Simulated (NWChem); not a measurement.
System: InH₅O; SMILES of its parts O.[InH3]

NWChem input:

```
start job
memory heap 200 mb stack 900 mb global 1100 mb
geometry units angstroms noautosym nocenter noautoz
  In    -0.042986    -0.387042     0.019150
  H      1.588242    -0.383629    -0.634897
  H     -0.227021    -0.413200     1.766767
  H     -1.400705    -0.752754    -1.011548
  O     -0.133153     2.058135    -0.019140
  H      0.751340     2.350513    -0.313834
  H     -0.179068     2.335648     0.916559
end
basis spherical
  * library def2-svpd
end
ecp
  In library def2-ecp
end
dft
  xc hfexch
  iterations 150
end
property
  response 1 0.0
end
task dft property
```

Structure relaxed at the PBE-D3(BJ)/def2-SVP level. def2 effective core potentials on In; no spin-orbit coupling.

Static field.

Question: What results follow from this input? (Hartree-Fock/def2-SVPD with def2 effective core potentials on In.) Quantities: isotropic polarisability (bohr³); anisotropy (bohr³).

Answer: The isotropic polarisability (bohr³) is 47.6 and the anisotropy (bohr³) is 7.2.
